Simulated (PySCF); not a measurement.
**Frontier orbitals and the lowest excitations**

Cu(CO)Br, CBrCuO (singlet state).
Geometry (PBE0-D3(BJ)/def2-SVP, Å), atoms numbered from 1 in this order:
```xyz
4
CBrCuO angstrom
Cu    -0.008    0.007   -0.640
C      0.002   -0.001    1.181
O      0.014   -0.012    2.310
Br    -0.008    0.006   -2.852
```

Computed with TDDFT wB97X-D/def2-SVPD, vertical, gas phase, core orbitals frozen in the response in PySCF. Relativistic effects, spin–orbit coupling among them, are left out although an element past zinc is present.

Frontier orbitals with the atoms that hold most of them (Löwdin shares over 4%, at most four atoms):

```csv
orbital,ε (eV),atoms
HOMO-3,-11.86,"Cu1 66%, Br4 24%, C2 8%"
HOMO-2,-10.27,"Br4 61%, Cu1 35%"
HOMO-1,-9.26,"Br4 89%, Cu1 10%"
HOMO,-9.26,"Br4 89%, Cu1 10%"
LUMO,-1.00,"C2 48%, O3 29%, Cu1 20%"
LUMO+1,-1.00,"C2 48%, O3 29%, Cu1 20%"
LUMO+2,1.26,"Cu1 78%, Br4 14%, C2 6%"
```

Within 0.005 eV of a neighbour in this list lie HOMO-1/HOMO and LUMO/LUMO+1 (point group found: C∞v).

(1) The HOMO–LUMO gap is 8.26 eV. Where does the response calculation put the lowest singlet, and from which orbitals?

Results:

(1) S1 is at 4.22 eV (f = 0.0000), 4.04 eV below the gap, made of HOMO-1/HOMO→LUMO/LUMO+1 (≥84%). 

For S1 the Löwdin share of copper is 10% in HOMO and 20% in LUMO.

Next come S2 at 4.28 eV (f 0.0000), HOMO-1/HOMO→LUMO/LUMO+1 (≥78%); S3 at 4.28 eV (f 0.0000), HOMO-1/HOMO→LUMO/LUMO+1 (≥78%); S4 at 4.55 eV (f 0.023), HOMO-2→LUMO/LUMO+1 (≥68%), HOMO-3→LUMO/LUMO+1 (≥22%); S5 at 4.55 eV (f 0.023), HOMO-2→LUMO/LUMO+1 (≥68%), HOMO-3→LUMO/LUMO+1 (≥22%).

Orbitals of the list HOMO-3 to LUMO+2 that lie within 0.01 eV of each other are written together with a slash and their weights summed (≥ marks a lower bound); for degenerate orbitals outside that list single weights are arbitrary.

Cost: the TDDFT wB97X-D/def2-SVPD run behind this (4 atoms in its input) took 12 s (wall time) on one thread (processor not recorded).
